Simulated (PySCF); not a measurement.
Computational details: shieldings: GIAO PBE0/pcSseg-1, coordinates at the GFN2-xTB level, in PySCF (relativity neglected, averaged over atoms made equivalent by symmetry, fast rotation or ring inversion, one computed conformer, no solvent).

Shifts are taken against calculated references (same method and geometry level): 1H (σ = 31.72 ppm) and 13C (σ = 186.93 ppm) vs TMS. Shifts are as computed. Against solution values, carbons near 30 ppm lie about +3 ppm off and those near 130 ppm about +5 ppm; carbons on Cl a further +6 ppm. Of 1211 compounds with measured shifts, 218 miss one by over three times the rms of a fit or turn the order of signals round; such compounds aren't used in these exercises. Carbons bonded to Cl come out too deshielded.

Q: Order these molecules by the shift of their most deshielded carbon-bound hydrogen, lowest δ first.
A. CC(=O)c1pcoc1C#N
B. C=[P@@]1(C)CC[C@H]1C
C. Cc1cpcpc1C(C)C

A: B (2.45 ppm, hydrogen on an sp3 CH2 in a ring), A (8.95 ppm, hydrogen on an aromatic CH next to the ring oxygen), C (10.78 ppm, hydrogen on an aromatic CH).

Q: How many 13C and 1H signals does each give (equivalence by symmetry and fast rotation, but not about amide C–N or C=N bonds)? `CC(=O)c1pcoc1C#N`, `C=[P@@]1(C)CC[C@H]1C`, `ClC(Cl)(Cl)Cl`, `Cc1cpcpc1C(C)C`

A: CC(=O)c1pcoc1C#N: 6 C, 2 H; C=[P@@]1(C)CC[C@H]1C: 6 C, 8 H; ClC(Cl)(Cl)Cl: 1 C, 0 H; Cc1cpcpc1C(C)C: 7 C, 5 H.

Cost: 4 timed runs behind this (PBE0/pcSseg-1 NMR shielding; inputs of 5 to 22 atoms) took 5.3 s to 2.4 min of wall time each, on one thread of Arm Neoverse N1 (where recorded). Some hosts were shared with other jobs.
